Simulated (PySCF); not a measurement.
2-bromoprop-1-ene (C3H5Br), SMILES C=C(C)Br. Atoms are numbered in the order given.

```xyz
9

C      1.3467     1.5032     0.0000
C      0.1320     0.9478     0.0000
C     -1.1836     1.6622     0.0000
Br    -0.0256    -0.9632     0.0000
H      2.2619     0.9098     0.0000
H      1.4384     2.5932     0.0000
H     -1.7763     1.3892     0.8876
H     -1.0214     2.7505     0.0000
H     -1.7763     1.3892    -0.8876
```

Geometry: TPSSh-D3(BJ)/def2-SVP.

These are PySCF with PBE/def2-TZVP values and carry that method's errors.

ESP charges are fitted to the potential on shells at 1.4 to 2.0 van der Waals radii. Atomic charges (e):

| atom | Mulliken | IAO | meta-Löwdin | Löwdin | ESP fit |
|---|---|---|---|---|---|
| C1 | -0.31 | -0.34 | -0.29 | -0.23 | -0.51 |
| C2 | 0.08 | -0.02 | 0.02 | -0.46 | 0.24 |
| C3 | -0.33 | -0.43 | -0.35 | -0.30 | -0.56 |
| Br4 | -0.10 | -0.02 | -0.06 | 0.31 | -0.12 |
| H5 | 0.14 | 0.17 | 0.14 | 0.13 | 0.20 |
| H6 | 0.12 | 0.16 | 0.13 | 0.13 | 0.21 |
| H7 | 0.14 | 0.17 | 0.14 | 0.14 | 0.17 |
| H8 | 0.12 | 0.16 | 0.13 | 0.14 | 0.19 |
| H9 | 0.14 | 0.17 | 0.14 | 0.14 | 0.17 |

Computed Mayer and Wiberg (Löwdin basis) orders of the bonds:
```csv
bond,Mayer,Wiberg
C1–C2,1.90,2.12
C2–C3,0.97,1.31
C2–Br4,1.05,1.53
C1–H5,0.95,0.89
C1–H6,0.93,0.87
C3–H7,0.95,0.88
C3–H8,0.95,0.88
C3–H9,0.95,0.88
```
